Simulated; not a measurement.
Basis sets compared for AlH2(nPr) (C₃H₉Al). Charge 0, multiplicity 1. Geometry r2SCAN-D4/def2-SVP. The program on 4 threads of Intel Xeon Platinum 8259CL on a shared host; times are rough, and most runs start from earlier orbitals.

```xyz
13

Al   -0.682   -2.199    0.702
H    -0.362   -2.696    2.183
H    -1.903   -2.863   -0.081
C     0.355   -0.743   -0.119
C    -0.281    0.648    0.090
C     0.521    1.780   -0.550
H     0.464   -0.924   -1.206
H     1.384   -0.731    0.290
H    -0.391    0.857    1.171
H    -1.308    0.661   -0.322
H     0.615    1.627   -1.638
H     0.048    2.762   -0.386
H     1.541    1.822   -0.134
```

Binding counts from free atoms (Al doublet, H doublet, C triplet) in the same basis, without a counterpoise term.

```tsv
level	functions	energy (Eh)	HOMO (eV)	LUMO (eV)	binding per atom (eV)	wall time
HF/STO-3G	33	-356.4710	-8.37	8.76	3.81	0.15 s
HF/def2-TZVP	184	-360.7912	-10.51	1.30	2.81	0.9 s
PBE-D4/def2-SVP	105	-361.6645	-6.29	-2.09	3.73	0.85 s
PBE-D4/def2-TZVP (with forces)	184	-361.8809	-6.32	-2.13	3.70	1.8 s
r2SCAN-D4/def2-TZVP	184	-362.0852	-6.56	-1.78	3.68	2.3 s
PBE0-D4/def2-SVP	105	-361.7200	-7.55	-1.32	3.71	0.95 s
PBE0-D4/def2-TZVP	184	-361.9305	-7.54	-1.35	3.68	1.8 s
```

Estimate the rows for PBE-D4/def2-TZVPD, r2SCAN-D4/def2-TZVPD, PBE0-D4/def2-TZVPD.


```json
{"level": "PBE-D4/def2-TZVPD", "functions": "235", "energy (Eh)": "-361.8816", "HOMO (eV)": "-6.33", "LUMO (eV)": "-2.14", "binding per atom (eV)": "3.70", "wall time": "2 s"}
{"level": "r2SCAN-D4/def2-TZVPD", "functions": "235", "energy (Eh)": "-362.0858", "HOMO (eV)": "-6.56", "LUMO (eV)": "-1.79", "binding per atom (eV)": "3.68", "wall time": "3.2 s"}
{"level": "PBE0-D4/def2-TZVPD", "functions": "235", "energy (Eh)": "-361.9310", "HOMO (eV)": "-7.54", "LUMO (eV)": "-1.37", "binding per atom (eV)": "3.68", "wall time": "2.5 s"}
```
